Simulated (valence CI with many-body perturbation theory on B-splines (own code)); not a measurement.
Lv³⁵⁺ in brief

Method: configuration interaction combined with many-body perturbation theory (CI+MBPT): three valence electrons over a frozen Dirac-Fock core [Xe] 4f14 5d10, radial functions for each j: 7 s, 7 p, 7 d, 7 f, 4 g, 2 h, with the one-electron correlation potential Σ1 (screened to all orders), the two-electron term Σ2, the three-electron term Σ3, Breit, model QED; selected single and double excitations, second order for the rest, scaled by the run's own slope (own B-spline code, finite nucleus).

The last digits are not significant, and no measured levels were compared; by estimate large intervals hold to a few tenths of a per cent, small ones and those within an open d or f shell to about a per cent. Excitations out of the core, of the other parity, are not computed and may begin above about 176 eV (a cautious bound); beyond it only levels of the ground parity were kept, without lifetimes. The start configuration was taken from a lighter ion of the sequence.

Levels are named by their leading jj configuration (3d3/2^4 stands for four electrons in 3d with j = 3/2), which in mixed levels can hold well under half, so a name can repeat and another be missing.

Rates and lifetimes use the calculated energies. Strong lines usually hold to 10 to 20 %, long lifetimes can be off by a factor of two.

Problem. What is the ground level?

Solution. (5f5/2^3) J=9/2, composition 59 % 5f3 4I° + 33 % 5f3 2H° + 6 % 5f3 2G°, g = 0.817.

Problem. Name the longest-lived excited levels whose lifetime is computed, and their main decay.

Solution. (5f5/2^3) J=5/2 at 48979 cm⁻¹ lives 208 ms, mostly by M1 to (5f5/2^3) J=3/2; (5f5/2^2 5f7/2) J=15/2 at 126180 cm⁻¹ lives 39.7 ms, mostly by M1 to (5f5/2^2 5f7/2) J=13/2; (5f5/2^2 5f7/2) J=13/2 at 111410 cm⁻¹ lives 3.34 ms, mostly by M1 to (5f5/2^2 5f7/2) J=11/2. The lifetime of (5f5/2^3) J=3/2 is too uncertain to give, and may be longer.

Problem. How well does LS coupling describe the low levels?

Solution. Among the lowest 20 levels the leading LS term, summed over configurations, holds 50 % on average. For single configurations the figures are 50 % in LS and 96 % in jj coupling. Terms mix most in the J = 9/2 level at 99782 cm⁻¹, where the leading one holds 35 %.

Problem. Where does the other parity begin?

Solution. At (5f5/2^2 6s) J=7/2, 211370 cm⁻¹.

Problem. What is the ionisation energy?

Solution. 1076.2 eV.

Run time: the calculation behind this took 1.8 min of wall time on one thread of Intel Xeon at 2.3 GHz. The host was shared, so the time is rough.
